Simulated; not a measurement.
Reactions of `CCC[BH][AlH2]`.

Computed with an electronic-structure code on PBE0-D4/def2-TZVP structures; ΔE is electronic, products minus reactants. CBS: MP2 limit from def2 TZ/QZ plus the TZ coupled-cluster correction, frozen cores. This one scheme is used for every species, atoms too. DFT in def2-TZVPP. B3LYP here is the variant with VWN-RPA as its local correlation; programs differ in this. No spin–orbit coupling; open shells (•) take unrestricted orbitals. Spin–orbit coupling would lower the free atoms: a little for Al, B, C. def2 core potentials past Kr. For In, Sb, Se outer-core shells are correlated without core-valence functions, so the limit isn't a true one: a few kJ/mol of doubt a bond, and 10 to 20 or more in all where bonds break to atoms. Scalar relativity is left out up to krypton. One conformer a species, not always the lowest. Close contacts that the SMILES don't draw, and that count in the energies: Se···Al 2.75 Å in `[AlH2][BH]C[SeH]`.

| reaction | CCSD(T)/CBS(def2) (kcal/mol) |
| --- | --- |
| `CCC[BH][AlH2]` + `C[NH][In]([Cl])[Cl]` → `C[N](C)[In]([Cl])[Cl]` + `CC[BH][AlH2]` | ? |
| `CCC[BH][AlH2]` → `CC[BH][AlH][CH3]` | -8.1 |
| `CCC[BH][AlH2]` + `C=CCO` → `OC[BH][AlH2]` + `C=CCCC` | 2.1 |
| `CCC[BH][AlH2]` + HCl → `[AlH2][BH]Cl` + `CCC` | -23.3 |
| `CCC[BH][AlH2]` + `[OH][SbH][SiH3]` → `CC[O][SbH][SiH3]` + `C[BH][AlH2]` | ? |
| `CCC[BH][AlH2]` + `N#CC[SeH]` → `[AlH2][BH]C[SeH]` + `CCCC#N` | -11.8 |
| `CCC[BH][AlH2]` → Al• + B• + 3 C• + 10 H• | 1268.0 |
| `CCC[BH][AlH2]` + `OCF` → `CCCOCF` + `[BH2][AlH2]` | 17.7 |
| `CCC[BH][AlH2]` + CH₃NH₂ → `CN[BH][AlH2]` + `CCC` | -37.2 |
| `CCC[BH][AlH2]` → `CC[BH][AlH2]` + `[CH2]` (triplet) | ? |

Q: Fill in the missing values. (Best estimate.)

A: the program gave: `CCC[BH][AlH2]` + `C[NH][In]([Cl])[Cl]` → `C[N](C)[In]([Cl])[Cl]` + `CC[BH][AlH2]`: +6.4 kcal/mol; `CCC[BH][AlH2]` + `[OH][SbH][SiH3]` → `CC[O][SbH][SiH3]` + `C[BH][AlH2]`: +8.8 kcal/mol; `CCC[BH][AlH2]` → `CC[BH][AlH2]` + `[CH2]` (triplet): +104.6 kcal/mol.

Largest T1 diagnostic: 0.018, for Al•.

Wall times of runs on species here (2 to 15 atoms): PBE0-D4/def2-TZVPP single point (23 runs), 0.2 to 15 s each on 2 to 4 threads, plus one NVIDIA H100 GPU for 3 of the runs; PBE0-D4/def2-TZVP vibrational analysis (18 runs), 1.5 s to 3.8 min each on 2 to 4 threads, plus one NVIDIA H100 GPU for one of the runs. They ran on various AMD EPYC, Arm Neoverse and Intel Xeon processors (where recorded). Some hosts and some GPUs were shared with other jobs. The program was a development build.
